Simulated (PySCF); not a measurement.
What does the GFN2-xTB structure of methyl ethanesulfonate (`CCS(=O)(=O)OC`) look like in three dimensions?

```
atom  x, y, z in Å
C1    -1.774    0.762    0.334
C2    -1.087   -0.581    0.376
S3     0.095   -0.644   -0.994
O4     0.818   -1.880   -0.936
O5    -0.560   -0.279   -2.204
O6     1.102    0.566   -0.638
C7     2.170    0.283    0.241
H8    -1.051    1.557    0.501
H9    -2.211    0.903   -0.651
H10   -2.557    0.830    1.086
H11   -1.771   -1.407    0.210
H12   -0.516   -0.751    1.283
H13    3.029    0.871   -0.084
H14    2.407   -0.782    0.191
H15    1.901    0.560    1.264
```

Orientation and origin are arbitrary. Atoms count from 1 in this order. The 3 O–S bonds span 1.423 Å (S3=O5, drawn double) to 1.614 Å (S3–O6, drawn single), a spread of 0.191 Å. S3 (sulfonyl sulfur) is distorted tetrahedral (angles from 102.4° to 119.2°). Of the pairs four or more bonds apart, O4···H14 is among the closest relative to their van der Waals radii: 2.24 Å, 82 % of the sum of Bondi's values.

Bonds between heavy atoms (Å): C1–C2 1.508, C2–S3 1.811, S3=O4 1.433, S3=O5 1.423, S3–O6 1.614, O6–C7 1.412.

Structure optimised with GFN2-xTB, isolated species.

Point group: C1 (no symmetry element, even within 0.4 Å). GFN2-xTB frequencies: not computed here. One conformer, not necessarily the lowest (C1–C2–S3–O4 177°, C2–S3–O6–C7 86°).

Timing: the PBE0/pcSseg-1 NMR shielding run behind this (15 atoms in its input) took 18 s (wall time) on one thread (processor not recorded).
